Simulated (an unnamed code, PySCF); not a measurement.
Gas-phase reaction (SMILES): N[Si](N)(N)O + 4 [H][H] (H2) -> 3 N (NH3) + O (H2O) + [SiH4] (SiH4); energy of full hydrogenation.

Structures are relaxed separately at B3LYP-D3(BJ)/def2-TZVP in the unnamed code, one conformer each, not searched for the lowest. Cores are frozen in the correlated levels unless marked. No spin-orbit coupling. Non-relativistic. CBS marks a two-point X^-3 extrapolation of the correlation energy; Hartree-Fock from the larger set. Thermal terms are rigid-rotor harmonic-oscillator values from B3LYP-D3(BJ) frequencies (PySCF) at 298.15 K and 1 atm. 1 Eh = 627.5095 kcal/mol.

```csv
species,"E, CCSD(T)/CBS(cc-pV(T+d)Z,cc-pV(Q+d)Z) (unnamed code) (Eh)","E, PBE-D3(BJ)/def2-TZVPD (unnamed code + dftd3) (Eh)",H - E (Eh),G - E (Eh)
N[Si](N)(N)O,-532.73113,-533.04512,0.10285,0.06339
[H][H] (H2),-1.17450,-1.16598,0.01336,-0.00144
N (NH3),-56.50369,-56.51114,0.03799,0.01614
O (H2O),-76.37426,-76.38147,0.02495,0.00353
[SiH4] (SiH4),-291.45815,-291.72290,0.03520,0.01198
```

Question: Work out ΔE and ΔH, ΔG, ΔS and the equilibrium constant at 298.15 K at the first level, then ΔH at the second.

Answer: 
1. ΔE = [3×(-56.50369) + (-76.37426) + (-291.45815)] - [(-532.73113) + 4×(-1.17450)] = 0.08565 Eh = 53.7 kcal/mol at CCSD(T)/CBS(cc-pV(T+d)Z,cc-pV(Q+d)Z).
2. The terms H - E add up to 0.01783 Eh, so ΔH = (0.08565 + (0.01783))×627.5095 = 64.9 kcal/mol.
3. The terms G - E add up to 0.00630 Eh, so ΔG = 57.7 kcal/mol, and ΔS = (0.01783 - (0.00630))×627509.5/298.15 = 24.3 cal/(mol K).
4. log10 K = -ΔG/(RT ln 10) = -42.3, with RT ln 10 = 1.3642 kcal/mol.
5. With ΔH and ΔS taken as constant, ΔG changes sign near ΔH/ΔS = 2670 K, a rough figure that leaves out heat capacities.
6. At PBE-D3(BJ)/def2-TZVPD the same steps give ΔE = 44.7 and ΔH = 55.9 kcal/mol, a shift of -9.0 from the first level.
7. These values are not checked against measurement here, since the tables used lack a sound gas-phase enthalpy of formation for at least one species.
